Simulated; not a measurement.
The numbers below are computed, except where a source is named.
Species: Md4+. Configuration: [Hg] 5f11.25 6p5.75 (fractional occupations, a model configuration). Level of theory: scalar-relativistic Kohn-Sham, LDA (Slater exchange, Perdew-Zunger correlation), spin-polarised, spherical densities, point nucleus; open shells are filled with parallel spins first (spin-orbit coupling, left out, can overturn this in heavy ions) (a radial shooting solver on a logarithmic mesh with Libxc functionals).

Unscreened Slater integrals over Kohn-Sham orbitals (hartree). They are taken over the spin-up orbitals.

integral,value
"F0(5f,5f)",0.90804
"F2(5f,5f)",0.45417
"F4(5f,5f)",0.29800
"F6(5f,5f)",0.21939
"F0(5f,6p)",0.69479
"F2(5f,6p)",0.29903
"G2(5f,6p)",0.18057
"G4(5f,6p)",0.13621
"F0(5f,6s)",0.80656
"G3(5f,6s)",0.24216
"F0(6p,6p)",0.60672
"F2(6p,6p)",0.33357
"F0(6p,6s)",0.66366
"G1(6p,6s)",0.40508
"F0(6s,6s)",0.75034

Derived for the open shells (J is the average intra-shell exchange parameter used in DFT+U). 5f: F4/F2 = 0.656, F6/F2 = 0.483, J = (286 F2 + 195 F4 + 250 F6)/6435 = 0.03774 hartree. 6p: J = F2/5 = 0.06671 hartree.

The run behind this needed 0.47 s on one thread (processor not recorded).
